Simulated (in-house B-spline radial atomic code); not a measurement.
# BP86 excitations of Fr⁺

Method: BP86. Computed with an all-electron radial atomic-structure program (B-spline basis): linear response of the closed shell [Xe] 4f14 5d10 6s2 6p6 with the functional's adiabatic kernel; scalar-relativistic (spin-free one-electron X2C), finite nucleus, no spin-orbit coupling, no double excitations, S, P, D and F terms only; shells from n = 4 respond. Only terms of natural parity with L up to 3 were computed.

Spin-orbit coupling is strong here, so these LS terms don't match observed levels.

Command:
```bash
python run_td.py task.json out
```
Settings (radii: box in bohr, nucleus in fm):
```
Z                        87
electrons                86
configuration            [Xe] 4f14 5d10 6s2 6p6
hamiltonian              x2c
method                   b88,p86
box_radius               41.61
rms_radius               5.6951
intervals                73
```

Run time, properties included: 8.2 s on 1 thread of Arm Neoverse N1, on a shared host.

The lowest states, in the order of their Tamm-Dancoff energies; the method's threshold (minus the highest occupied level) is 17.576 eV. Labels give the largest channel, * marks a mixed state, and oscillator strengths are full-response dipole values. Semilocal kernels can invert the small singlet-triplet splittings of Rydberg terms. Energies in eV:

| state | full response | Tamm-Dancoff | oscillator strength |
| --- | --- | --- | --- |
| 6p → 7s 3P | 11.474 | 11.494 | - |
| 6p → 7s 1P | 11.828 | 11.840 | 0.527 |
| 6p → 6d 3P | 12.869 | 12.903 | - |
| 6p → 6d 3F | ? | ? | - |
| 6p → 6d 1F | ? | ? | - |
| 6p → 7p 3S | 14.057 | 14.067 | - |
| 6p → 7p 3D | 14.162 | 14.166 | - |
| 6p → 7p 1D | 14.189 | 14.195 | - |
| 6p → 7p 1S | 14.680 | 14.724 | - |
| 6p → 6d 1P | 14.819 | 14.968 | 2.15 |

Problem. Where does 6p → 6d 1F lie?

Solution. At 13.505 eV in full response, 13.518 eV in Tamm-Dancoff.

Problem. Where does 6p → 6d 3F lie?

Solution. At 12.905 eV in full response, 12.951 eV in Tamm-Dancoff.

Problem. How large is the singlet-triplet splitting of 6p → 7s (P terms) in Tamm-Dancoff?

Solution. 0.346 eV, from the unrounded values.

Problem. What polarisabilities and dispersion coefficient does the method give?

Solution. Dipole 20.47 bohr³, quadrupole 126.1 bohr⁵, C6 211.6 hartree·bohr⁶ for two such species.
